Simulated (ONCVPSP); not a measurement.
**What one change does to a pseudopotential (polonium (Po), ONCV)**

ONCVPSP 4.0.1 input, shortened (lines: element, Z, core and valence counts, functional; n l f; lmax; l rc ep ncon nbas qcut; lloc lpopt rc5 dvloc0; l nproj debl; icmod fcfact rcfact), PBE, scalar-relativistic:

```
  Po 84.00   10    5        4      upf
    1    0    2.00
    2    0    2.00
    2    1    6.00
    3    0    2.00
    3    1    6.00
    3    2   10.00
    4    0    2.00
    4    1    6.00
    4    2   10.00
    4    3   14.00
    5    0    2.00
    5    1    6.00
    5    2   10.00
    6    0    2.00
    6    1    3.75
    2
    0    1.55    0.00    4    7    7.80
    1    1.25    0.00    4    7   12.00
    2    1.15    0.00    3    6    8.50
    4    5    1.00    2.00
    0    2    0.60
    1    2    2.40
    2    2    2.40
    3    1.75    1.10
```

All-electron outer shells of the reference configuration (PBE, scalar-relativistic, ld1.x):

```csv
shell,level (eV),outermost node (bohr),outermost maximum (bohr)
4d,-460.94,0.18,0.38
4f,-175.14,–,0.34
5s,-173.92,0.43,0.76
5p,-108.20,0.47,0.83
5d,-35.23,0.50,0.99
6s,-18.82,0.96,1.79
6p,-7.36,1.11,2.30
```

Change: local potential polynomial inside 1.00 bohr (lpopt 5, dvloc0 -2 Ha).

Cutoffs: the cutoffs (Ha) at which the residual kinetic energy of the hardest occupied pseudo-wave falls to 1 and 0.1 mHa per electron; they do not see the model core or the augmentation charge, which bear on the density cutoff. Errors are all-electron minus pseudo energies relative to the spin-unpolarised reference configuration.

Question: Predict the effect on cutoff, ghosts and configuration errors.

Answer: The potential gets neither clearly harder nor softer (50 Ha and 58 Ha → 50 Ha and 58 Ha); the errors of the 4 common tests hardly move; the range in which the s phases agree narrows (upper end 3.8 → 2.0); neither file shows a bound ghost.

```csv
quantity,base,changed
"cutoff, loose",50 Ha,50 Ha
"cutoff, tight",58 Ha,58 Ha
bound ghosts,none,none
GHOST(+) flags under 300 eV,s at 129.6 eV,s at 64.9 eV
"error for 5s2 5p6 5d10 6s2 6p4, meV [ΔE -1.62 eV]",+0.6,+0.6
"error for 5s2 5p6 5d10 6s2 6p3, meV [ΔE 7.59 eV]",-3.1,-3.1
"error for 5s2 5p6 5d10 6s2 6p2, meV [ΔE 24.58 eV]",-10,-10
"error for 5s2 5p6 5d9 6s2 6p5, meV [ΔE 27.73 eV]",-14,-13
s: phases at 1.57 bohr within 0.05 rad from the reference energy up to (Ha; the scan ends near 5),3.8,2.0
p: phases at 1.27 bohr within 0.05 rad from the reference energy up to (Ha; the scan ends near 5),to the end of the scan,to the end of the scan
d: phases at 1.17 bohr within 0.05 rad from the reference energy up to (Ha; the scan ends near 5),to the end of the scan,to the end of the scan
"rms error of d²Exc/dni dnj with the model core, mHa",2.85,2.85
```

The phases are scanned on a grid, which can step over a narrow ghost, so a range of agreement may be shorter than given.

Two timed runs behind this needed 3.3 s of wall time each, on one thread (processor not recorded).
